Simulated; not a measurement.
Task: The table gives one normalised radial function P(r) = r R(r) of Rf3+ in [Hg] 5f14 7s2 6p(up 2.75, down 2.25) (r in bohr). Calculated with a radial shooting solver on a logarithmic mesh with Libxc functionals: scalar-relativistic Kohn-Sham, LDA (Slater exchange, Perdew-Wang correlation), spin-polarised, spherical densities, point nucleus.

r,P
0.002634,0.0172
0.003599,0.0272
0.004916,0.0426
0.006663,0.0645
0.009103,0.0953
0.01234,0.1327
0.01685,0.1722
0.02302,0.1961
0.0312,0.1769
0.04263,0.0832
0.05777,-0.0796
0.07893,-0.2398
0.1078,-0.2312
0.1461,0.0273
0.1996,0.3359
0.2706,0.2612
0.3696,-0.2467
0.505,-0.5306
0.6844,-0.0810
0.935,0.6871
1.267,1.0057
1.731,0.7581
2.365,0.3368
3.205,0.0877
4.379,0.0107
5.935,0.0005
8.108,0.0000

Which n and l does it have? It may be an empty orbital.

Result: n = 6, l = 1: the number of nodes gives n - l - 1 = 4, the rise at small r (about r^(l+1), flatter next to the nucleus through relativity) gives l, and the extent must fit the shell. The curve is that of 6p up; the table hardly tells the two spins apart. 6p up: eigenvalue -66.069 eV, 4 radial nodes at r = 0.0504, 0.143, 0.322, 0.707 bohr, <r> = 1.41 bohr, 90 % of the charge inside 2.03 bohr.

Run time: the calculation behind this took 0.39 s of wall time on one thread of AMD EPYC 7R43. The host was shared, so the time is rough.
